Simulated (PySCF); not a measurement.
**Working out the ionisation energy of Rn⁺**

Rn⁺ [Xe] 4f14 5d10 6s2 6p5 (2P) → Rn²⁺ [Xe] 4f14 5d10 6s2 6p4 (3P). Calculation: PySCF 2.14, in def2-QZVPPD with the def2 core potential (60 electrons) (8s7p5d4f1g, 91 functions); a scalar-relativistic core potential. Frozen: 5s2 5p6 5d10. Energies in hartree (1 hartree = 27.21139 eV):

| part | Rn⁺ (lower) | Rn²⁺ (upper) |
| --- | --- | --- |
| UHF | -287.148660 | -286.456598 |
| CCSD correlation | -0.133987 | -0.102626 |
| (T) | -0.004015 | -0.002611 |

Q: What does Hartree-Fock give?

A: (-286.456598) − (-287.148660) = 0.692062 hartree = 18.832 eV.

Q: What do CCSD and CCSD(T) give?

A: The CCSD correlation energies differ by 0.031361 hartree = 0.853 eV and the triples by 0.001404 hartree = 0.038 eV, so CCSD gives 19.685 eV and CCSD(T) 19.723 eV.

Reference: 18.99 ± 0.06 eV (theoretical estimate listed by NIST; NIST Atomic Spectra Database, ionization energies), between the lowest levels; spin-orbit coupling is absent from the calculation.

What remains against the reference includes basis incompleteness, the frozen core and higher excitations.
